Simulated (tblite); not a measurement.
Compound: C13H10S.
Numbering: `[S:1]=[C:2]([c:3]1[cH:4][cH:5][cH:6][cH:7][cH:8]1)[c:9]1[cH:10][cH:11][cH:12][cH:13][cH:14]1` (hydrogens: H15 on C4; H16 on C5; H17 on C6; H18 on C7; H19 on C8; H20 on C10; H21 on C11; H22 on C12; H23 on C13; H24 on C14)

Computed with GFN2-xTB (tblite), gas phase: L-BFGS steps from a force-field or distance-geometry start until the largest atomic force falls under 0.01 eV/Å.

At the end of the run (lengths in Å): C2–C3 1.458, C13–C14 1.380, C3–C8 1.397, S1=C2 1.645, C3–C4 1.398, C11–H21 1.080, C4–H15 1.080, C2–C3–C4 120.7°, C3–C2–C9 119.5°, C4–C5–C6 120.3°, C4–C3–C8 118.9°, S1–C2–C3–C4 -146°, S1–C2–C9–C10 -146°, H22–C12–C13–C14 180°, H20–C10–C9–C2 0°.

**Question.** These geometries were met on the way; a selection of coordinates is given. Order them by energy above the end point, lowest first.
A. C2–C3 1.464, C13–C14 1.386, C3–C8 1.398, S1=C2 1.635, C3–C4 1.397, C11–H21 1.078, C4–H15 1.079, C2–C3–C4 120.4°, C3–C2–C9 118.7°, C4–C5–C6 120.4°, C4–C3–C8 118.7°, S1–C2–C3–C4 -142°, S1–C2–C9–C10 -109°, H22–C12–C13–C14 -179°, H20–C10–C9–C2 0°
B. C2–C3 1.495, C13–C14 1.412, C3–C8 1.371, S1=C2 1.622, C3–C4 1.376, C11–H21 1.101, C4–H15 1.099, C2–C3–C4 114.6°, C3–C2–C9 114.3°, C4–C5–C6 115.4°, C4–C3–C8 122.8°, S1–C2–C3–C4 -122°, S1–C2–C9–C10 -108°, H22–C12–C13–C14 180°, H20–C10–C9–C2 -1°
C. C2–C3 1.452, C13–C14 1.381, C3–C8 1.399, S1=C2 1.643, C3–C4 1.399, C11–H21 1.082, C4–H15 1.080, C2–C3–C4 120.1°, C3–C2–C9 120.0°, C4–C5–C6 120.3°, C4–C3–C8 118.9°, S1–C2–C3–C4 -160°, S1–C2–C9–C10 -122°, H22–C12–C13–C14 173°, H20–C10–C9–C2 -5°
D. C2–C3 1.458, C13–C14 1.383, C3–C8 1.399, S1=C2 1.642, C3–C4 1.398, C11–H21 1.080, C4–H15 1.079, C2–C3–C4 120.2°, C3–C2–C9 119.7°, C4–C5–C6 120.2°, C4–C3–C8 118.7°, S1–C2–C3–C4 -156°, S1–C2–C9–C10 -115°, H22–C12–C13–C14 178°, H20–C10–C9–C2 -3°
E. C2–C3 1.463, C13–C14 1.385, C3–C8 1.390, S1=C2 1.627, C3–C4 1.393, C11–H21 1.077, C4–H15 1.079, C2–C3–C4 115.9°, C3–C2–C9 114.2°, C4–C5–C6 119.6°, C4–C3–C8 120.2°, S1–C2–C3–C4 -123°, S1–C2–C9–C10 -109°, H22–C12–C13–C14 179°, H20–C10–C9–C2 1°

**Answer.** C (0.059 eV), D (0.097 eV), A (0.168 eV), E (0.271 eV), B (0.443 eV).

```json
{"step": "54", "E above end (eV)": "0.059", "rms distance from the end, all atoms (Å)": "0.279", "largest force (eV/Å)": "0.146", "rms shift of all bonds from the end (Å)": "0.003"}
{"step": "48", "E above end (eV)": "0.097", "rms distance from the end, all atoms (Å)": "0.339", "largest force (eV/Å)": "0.215", "rms shift of all bonds from the end (Å)": "0.004"}
{"step": "40", "E above end (eV)": "0.168", "rms distance from the end, all atoms (Å)": "0.548", "largest force (eV/Å)": "0.208", "rms shift of all bonds from the end (Å)": "0.005"}
{"step": "5", "E above end (eV)": "0.271", "rms distance from the end, all atoms (Å)": "0.816", "largest force (eV/Å)": "0.201", "rms shift of all bonds from the end (Å)": "0.006"}
{"step": "0", "E above end (eV)": "0.443", "rms distance from the end, all atoms (Å)": "0.820", "largest force (eV/Å)": "1.901", "rms shift of all bonds from the end (Å)": "0.016"}
```

Rows stand in the order of the answer.

Cost: the GFN2-xTB geometry optimisation behind this (24 atoms in its input) took 1.4 s (wall time) on one thread of AMD EPYC 9B45, with a peak memory of 0.18 GiB. The host was shared with other jobs, which can slow a run.
